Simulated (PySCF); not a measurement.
# Polarisability as a sum over states

Compound: C7H6O.
Structure used (GFN2-xTB), in Å, numbered top down from 1:
```
atom  x, y, z in Å
O1    -0.360    2.558   -0.095
C2    -0.287    1.202   -0.027
C3    -1.418    0.380    0.196
C4    -1.343   -0.998    0.265
C5    -0.134   -1.705    0.119
C6     0.926   -0.885   -0.094
C7     0.861    0.487   -0.164
C8     2.197   -0.150   -0.334
H9    -1.275    2.838    0.032
H10   -2.381    0.859    0.318
H11   -2.253   -1.554    0.439
H12   -0.096   -2.782    0.176
H13    2.643   -0.178   -1.322
H14    2.920   -0.073    0.471
```

Theory: TDDFT PBE0/def2-SVPD, vertical, gas phase, core orbitals frozen in the response in PySCF 2.14.0, density-fitted response routines.

Excitation energies and transition dipoles (atomic units, axes of the coordinates) of those of the lowest 6 singlets that add 0.02 au or more to the mean polarisability:

```tsv
state	ΔE (hartree)	μx	μy	μz
S1	0.1934	-0.021	-0.121	0.010
S2	0.2133	0.090	-0.064	-0.010
S5	0.2358	0.028	0.011	0.184
S6	0.2401	0.331	1.465	-0.137
```

Q: What does each state add to αxx, αyy and αzz, and how do the sums compare with the full static tensor?

A: Each state adds 2 μα² / ΔE.

```json
{"state": "S1", "αxx (au)": "0.00", "αyy (au)": "0.15", "αzz (au)": "0.00"}
{"state": "S2", "αxx (au)": "0.08", "αyy (au)": "0.04", "αzz (au)": "0.00"}
{"state": "S5", "αxx (au)": "0.01", "αyy (au)": "0.00", "αzz (au)": "0.29"}
{"state": "S6", "αxx (au)": "0.91", "αyy (au)": "17.87", "αzz (au)": "0.16"}
{"state": "all 6 states", "αxx (au)": "1.0", "αyy (au)": "18.1", "αzz (au)": "0.5"}
{"state": "full response", "αxx (au)": "99.0", "αyy (au)": "94.4", "αzz (au)": "51.0"}
{"state": "share (%)", "αxx (au)": "1", "αyy (au)": "19", "αzz (au)": "1"}
```

The rest comes from the higher roots of the same response equations.

Q: Give the full tensor and its principal values.

A: In au, rows and columns x, y, z:
```
x   99.0 -2.7 -7.5
y   -2.7 94.4 -2.2
z   -7.5 -2.2 51.0
```
Principal values 49.7, 93.7 and 101.0 au; mean 81.5 au (12.07 Å³).

Q: By how much does the contribution of these states grow at 1064 nm?

A: With ω = 0.0428 hartree each state's term in the mean polarisability goes from f / ΔE² to f / (ΔE² − ω²), f = (2/3) ΔE |μ|²; the sum over all 6 states goes from 6.52 to 6.73 au, a rise of 0.22 au.

A one-level model with all 40 active electrons at a single energy would need ΔE = √(N/α) = 19.1 eV to give this α, against S1 at 5.26 eV.

On one thread of an Intel Xeon Platinum 8488C, on a shared host, this took 38 s wall and 0.87 GiB of memory at its peak.

One conformer stands for the species.
